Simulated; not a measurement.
Coupled-cluster diagnostics for Al₃P₂⁺.

Geometry of the singlet (PBE-D4/def2-SVP):

```xyz
5

Al   -0.2087    0.5251    0.0964
Al    2.2053   -0.0602   -2.1450
Al   -1.3192   -2.1705    1.7357
P    -1.7002    0.0374    1.6580
P     1.0228    1.6683   -1.3451
```

Correlated methods freeze 25 core orbitals. Another isomer (singlet) lies 1.66 eV lower at PBE0-D4/def2-TZVP; other spin states weren't run for this one.

Problem. Estimate the CCSD(T) correlation energy, the shares of MP2 and (T), T1 and the reference's ⟨S²⟩ for: charge 1, singlet, own geometry in def2-TZVPP; and the rough time on 4 threads of Arm Neoverse V1 on a shared host.

Solution. 
```json
{"state": "charge 1, singlet, own geometry", "basis": "def2-TZVPP", "correlation (eV)": "-16.218", "MP2 share (%)": "87.0", "(T) share (%)": "10.9", "T1": "0.035", "⟨S²⟩ (pure)": "0.00 (0.00)", "wall time": "2.1 min", "remarks": "flagged by the program, large T1 (0.035), restricted SCF unstable"}
```
Customary marks for T1 are 0.02 (closed shells), 0.045 (open shells) and about 0.05 (3d metals). T1 exceeds 0.02 in 1 of 1 rows and 0.045 in 0; the higher it lies, the less the single-reference result can be trusted.
